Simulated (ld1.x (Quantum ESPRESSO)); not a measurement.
Pseudopotential generation for selenium (Se): ultrasoft, LDA (PZ), scalar-relativistic.

```json
{"Element": "Se", "Generator": "ld1.x (Quantum ESPRESSO) 7.5", "Type": "ultrasoft", "Functional": "LDA (PZ)", "Relativity": "scalar-relativistic", "Frozen core": "[Ar] 3d10", "Valence charge": "6", "Reference configuration": "4s2 4p3 (charge +1)", "Partial waves": "4s (bound): rcut 1.00, rcutus 1.35 bohr; 4s channel at -1.65 Ry: rcut 1.00, rcutus 1.35 bohr; 4p (bound): rcut 1.20, rcutus 1.35 bohr; 4p channel at 2 Ry: rcut 1.20, rcutus 1.35 bohr", "Local potential": "all-electron potential smoothed inside 1.10 bohr (lloc = -1)", "Core correction": "none", "Augmentation charge": "PSQ, inside the norm-conserving radii"}
```

Task: Does this generation succeed?

Result: No. ld1.x (Quantum ESPRESSO) 7.5 stopped with "chargeps: negative rho": the spherical valence density built from the smooth waves and the augmentation charge turned negative at some radius.

Run time: the calculation behind this lasted 0.11 s of wall time on one thread (processor not recorded).
